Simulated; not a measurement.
Reactions of C3H7NS (`NC=CCS`).

Computed with an electronic-structure code on PBE0-D4/def2-TZVP structures; ΔE is electronic, products minus reactants. CCSD(T)/CBS is the MP2 limit (def2-TZVPP, def2-QZVPP) plus CCSD(T) − MP2 in def2-TZVPP, frozen cores. This one scheme is used for every species, atoms too. Double bonds are as drawn, so ΔE can hold a change between cis and trans. Functionals use def2-TZVPP. B3LYP here is the variant with VWN-RPA as its local correlation; programs differ in this. Open shells (•) are unrestricted, without spin–orbit coupling. Spin–orbit coupling would lower the free atoms: a little for C, S. Bonds to Br are less sure, by a few kJ/mol each and by 10 to 20 or more in all where they break to atoms, as the def2 sets lack core-valence functions. Scalar relativity is left out up to krypton. One conformer a species, not always the lowest.

| reaction | B3LYP-D4 (kcal/mol) | r2SCAN-D4 (kcal/mol) | B2PLYP (kcal/mol) | PBE0-D4 (kcal/mol) |
| --- | --- | --- | --- | --- |
| `N/C=C/CS` → `CNCC=S` | 12.2 | 13.1 | 11.3 | 13.0 |
| `N/C=C/CS` + NH₃ → `N/C=C\N` + CH₃SH | 5.6 | 5.6 | 5.6 | 5.6 |
| `N/C=C/CS` + H₂ → `C/C=C/N` + H₂S | -16.1 | -15.7 | -17.4 | -16.1 |
| `N/C=C/CS` → 3 C• + 7 H• + N• + S• | 1093.9 | 1092.6 | 1079.6 | 1100.3 |
| `N/C=C/CS` + HBr → `N/C=C/CBr` + H₂S | -2.7 | -2.7 | -2.5 | -1.7 |
| `N/C=C/CS` → `CNC(C)=S` | -13.8 | -15.1 | -13.8 | -13.9 |
| `N/C=C/CS` + H₂S → `N/C=C\S` + CH₃SH | -0.6 | -1.0 | -0.5 | -1.0 |
| `N/C=C/CS` + H₂ → `C=CCS` + NH₃ | -13.9 | -12.8 | -15.5 | -13.4 |
| `N/C=C/CS` → `[CH2]` (triplet) + `N/C=C\S` | 98.7 | 94.6 | 98.4 | 99.6 |

Question: Give the CCSD(T)/CBS values in the same order. (Estimate.)

Answer: Computed: 10.7, 6.4, -16.3, 1088.7, -1.3, -12.5, 0.3, -16.3, 101.0 kcal/mol.

Largest T1 diagnostic: 0.015, for `CNC(C)=S`.

Wall-clock times of runs on species here (2 to 12 atoms): PBE0-D4/def2-TZVPP single point (14 runs), 0.05 to 3.3 s each; B3LYP-D4/def2-TZVPP single point (14 runs), 0.1 to 5 s each; PBE0-D4/def2-TZVP relaxation (14 runs), 0.15 to 32 s each; CCSD(T)/def2-TZVPP single point (14 runs), 0.1 s to 3.3 min each. They ran on 2 to 4 threads of various AMD EPYC, Arm Neoverse and Intel Xeon processors (where recorded). Some hosts were shared, so the times are rough. The program was a development build.
